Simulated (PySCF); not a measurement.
Species: C6H9FO2.
SMILES with atom numbers: `[CH3:1][C@@H:2]1[O:3][CH2:4][CH2:5][C:6](=[O:7])[C@@H:8]1[F:9]`

NICS is the negative of the GIAO shielding at a point without a nucleus: at the ring centre (0) and 1 Å above and below it (1); zz is the component along the ring normal. Level: GIAO PBE0/pcSseg-1 (PySCF, non-relativistic, gas phase) on the PBE0-D3(BJ)/def2-SVP geometry, one conformer.

Ring bond lengths (Å), with Mayer bond orders in brackets: C2–O3 1.407 (0.90), O3–C4 1.399 (0.94), C4–C5 1.536 (1.01), C5–C6 1.502 (0.97), C6–C8 1.523 (0.96), C8–C2 1.533 (0.93).

Problem. Give the NICS values of each ring in ppm.

Solution. 
```csv
ring,type,NICS(0),"NICS(1), two faces","NICS(1)zz, two faces",rms pucker (Å),"centre to ring atoms, mean (Å)"
C2–O3–C4–C5–C6–C8,6-membered ring with O; formal bonds all single,-0.8,-0.5 / -2.7,4.5 / -1.7,0.23,1.43
```

Problem. What do they say, and how far can they be read as aromaticity?

Solution. 
- C2–O3–C4–C5–C6–C8: mean NICS(1)zz 1.4 ppm, near zero. C2, C4, C5, C8 have four or more neighbours; no verdict on aromaticity is drawn. The two faces differ by 6.2 ppm, so no symmetry operation interchanges them.

Problem. Give the inner angles of the rings and the Hirshfeld charges of the ring atoms.

Solution. 
- C2–O3–C4–C5–C6–C8: C2 110.1° (+0.038 e), O3 114.0° (-0.133 e), C4 111.6° (+0.010 e), C5 107.2° (-0.088 e), C6 112.0° (+0.154 e), C8 108.6° (+0.046 e); sum 663.5° against 720° for a flat convex ring.

Problem. How shielded are the nuclei of the rings and their hydrogens (means over atoms taken as equivalent)?

Solution. 
| atoms | environment | σ isotropic (ppm) | principal values of the symmetric part, first atom (ppm) |
| --- | --- | --- | --- |
| C2 | sp3 carbon bound to oxygen | 104.7 | 84.6, 87.1, 142.5 |
| O3 | cyclic ether oxygen | 274.9 | 256.4, 276.1, 292.3 |
| C4 | sp3 carbon bound to oxygen | 114.4 | 82.1, 97.5, 163.4 |
| C5 | sp3 carbon next to a carbonyl | 141.6 | 120.6, 143.6, 160.6 |
| C6 | ketone carbonyl carbon | -25.4 | -113.9, -66.1, 103.8 |
| C8 | sp3 C–F carbon | 88.2 | 75.1, 84.3, 105.2 |
| H on C2 | methine hydrogen | 28.14 | 25.8, 26.7, 31.9 |
| H on C4 | methylene hydrogen | 27.04 | 22.3, 26.1, 32.8 |
| H on C4 | methylene hydrogen | 27.88 | 22.5, 27.6, 33.5 |
| H on C5 | methylene hydrogen | 28.08 | 24.7, 27.7, 31.8 |
| H on C5 | methylene hydrogen | 29.38 | 25.9, 27.4, 34.8 |
| H on C8 | methine hydrogen | 27.41 | 24.8, 26.1, 31.4 |

Problem. How do the values depend on the level or the medium?

Solution. 
| level | NICS(0), C2–O3–C4–C5–C6–C8 | mean NICS(1)zz, C2–O3–C4–C5–C6–C8 |
| --- | --- | --- |
| PBE0/pcSseg-1, gas | -0.8 | 1.4 |
| wB97X-D/pcSseg-1, gas | -0.7 | 1.5 |
| PBE0/pcSseg-1, IEF-PCM chloroform | -0.9 | 1.3 |
| PBE0/pcSseg-1, IEF-PCM dichloromethane | -0.9 | 1.3 |

The geometry is the same throughout; the continuum's cavity takes Bondi-type radii × 1.2.

Time: 73 s wall (grids of density and orbitals included); peak memory 0.81 GiB. Hardware: an Arm Neoverse N1 with one thread, no GPU (shared host). This is the whole shielding run at PBE0/pcSseg-1, SCF included.
